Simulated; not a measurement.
Coupled-cluster diagnostics for the cluster VC₆⁺.

Geometry of the singlet (PBE-D4/def2-SVP):

```xyz
7

V    -0.8259   -1.6242    1.1618
C     1.2356   -0.5372   -0.7213
C     0.0826    1.5092   -0.5778
C    -0.8871    1.2233    0.2308
C     0.5651   -1.3797    0.0588
C     1.0462    0.7104   -1.0102
C    -1.2166    0.0982    0.8579
```

Correlated methods freeze 11 core orbitals; core or outer-core shells of V are correlated, in sets that lack core-valence functions. The structure comes from a short search, and lower isomers may exist.

**Question.** Estimate the CCSD(T) correlation energy, the shares of MP2 and (T), T1 and the reference's ⟨S²⟩ for: charge 1, singlet, own geometry in def2-TZVP; and the rough time on 4 threads of Arm Neoverse V2 on a shared host.

**Answer.** 
| state | basis | correlation (eV) | MP2 share (%) | (T) share (%) | T1 | ⟨S²⟩ (pure) | wall time | remarks |
| --- | --- | --- | --- | --- | --- | --- | --- | --- |
| charge 1, singlet, own geometry | def2-TZVP | -39.603 | 95.2 | 8.8 | 0.066 | 0.00 (0.00) | 7 min | large T1, restricted SCF unstable |
Customary marks for T1 are 0.02 (closed shells), 0.045 (open shells) and about 0.05 (3d metals). T1 exceeds 0.02 in 1 of 1 rows and 0.045 in 1; the higher it lies, the less the single-reference result can be trusted.
